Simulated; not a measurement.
Bk XLIV, 54 electrons, occupied as [Kr] 4d10 4f8.

Method: Dirac Kohn-Sham, exchange-only PBE, spin-unpolarised, spherical densities, finite nucleus; open shells fill j = l - 1/2 first; Fermi nuclear charge, rms radius 5.82 fm (estimated from 0.836 A^(1/3) + 0.57 fm); computed with a radial shooting solver on a logarithmic mesh with Libxc functionals.

Energy parts (eV):
part                   energy
total              -846316.52
kinetic            1073826.74
electron-nucleus  -2119119.21
Hartree             211313.97
exchange            -12338.02

Orbitals (lengths in bohr, moments of r in powers of bohr):
| orbital | occ. | eigenvalue (eV) | <r^4> | <1/r> | <r> |
|---|---|---|---|---|---|
| 1s1/2 | 2 | -133460.2 | 1.473e-07 | 135.0 | 0.01260 |
| 2s1/2 | 2 | -26848.79 | 0.00001940 | 34.59 | 0.05201 |
| 2p1/2 | 2 | -26032.64 | 0.00001087 | 34.61 | 0.04175 |
| 2p3/2 | 4 | -21032.72 | 0.00002255 | 24.24 | 0.05268 |
| 3s1/2 | 2 | -8155.007 | 0.0006780 | 12.56 | 0.1353 |
| 3p1/2 | 2 | -7777.690 | 0.0005668 | 12.48 | 0.1266 |
| 3p3/2 | 4 | -6600.104 | 0.0009549 | 9.730 | 0.1459 |
| 3d3/2 | 4 | -6005.409 | 0.0005926 | 9.624 | 0.1253 |
| 3d5/2 | 6 | -5773.333 | 0.0006852 | 9.103 | 0.1309 |
| 4s1/2 | 2 | -3286.167 | 0.01186 | 5.582 | 0.2849 |
| 4p1/2 | 2 | -3112.432 | 0.01164 | 5.489 | 0.2810 |
| 4p3/2 | 4 | -2768.662 | 0.01775 | 4.556 | 0.3138 |
| 4d3/2 | 4 | -2494.978 | 0.01676 | 4.411 | 0.3041 |
| 4d5/2 | 6 | -2429.799 | 0.01866 | 4.231 | 0.3131 |
| 4f5/2 | 6 | -2082.452 | 0.01452 | 4.032 | 0.2882 |
| 4f7/2 | 2 | -2063.194 | 0.01522 | 3.965 | 0.2922 |
| 5s1/2 | 0 | -1733.952 | 0.1212 | 2.931 | 0.5186 |
| 5p1/2 | 0 | -1653.783 | 0.1273 | 2.868 | 0.5229 |
| 5p3/2 | 0 | -1525.029 | 0.1749 | 2.513 | 0.5672 |

The highest occupied level is 4f7/2 at -2063.2 eV. For comparison, the ionisation energy in NIST's Atomic Spectra Database is 2050 eV (theoretical). In exact Kohn-Sham theory the highest level is minus the ionisation energy, but local and semilocal functionals leave it too shallow, through self-interaction and a potential that decays too fast; potentials with the right tail come closer. The density falls to 0.001 e/bohr^3 at r = 0.93 bohr. Summed over all electrons, <r^2> = 3.069 bohr^2, which gives a Langevin (diamagnetic) susceptibility term of -2.43 x 10^-6 cm^3/mol.

Beside tabulated values, note that spin-unpolarised runs miss the spin-polarisation part of the exchange energy of open shells.

Time and hardware: the calculation behind this took 0.12 s (wall time) on one thread (processor not recorded).
